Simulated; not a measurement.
Mulliken charges of `C#CBF` from PBE/def2-TZVPP (PBE0-D4/def2-TZVP geometry).

| atom | x (Å) | y (Å) | z (Å) | charge (e) |
| --- | --- | --- | --- | --- |
| C1 | -0.021 | 0.988 | -1.259 | -0.092 |
| C2 | 0.001 | 0.222 | -0.327 | -0.155 |
| B3 | 0.026 | -0.685 | 0.892 | 0.227 |
| F4 | 0.065 | -1.994 | 0.729 | -0.181 |
| H5 | -0.040 | 1.658 | -2.088 | 0.219 |
| H6 | 0.012 | -0.254 | 2.006 | -0.018 |

By hand: the dipole of these point charges (1 e Å = 4.8032 D).

Σ q r = (-0.013, 0.448, -0.256) e Å, of length 0.516 e Å = 2.48 D.

How does the dipole of the full density compare? (Estimate.)

Computed: (-0.008, 0.276, -0.158) e Å, 1.53 D; the point charges give 1.62 times that, at 0° from its direction.

Point charges leave out the atoms' own dipoles, such as those of lone pairs, and Mulliken's split depends on the basis, so the two needn't agree.

Wall-clock times of runs on this molecule (6 atoms): PBE0-D4/def2-TZVPP single point, 1.3 s; PBE0-D4/def2-TZVP relaxation, 8.5 s; PBE0-D4/def2-TZVP vibrational analysis, 37 s. They ran on 2 threads (processor not recorded). The program was a development build.
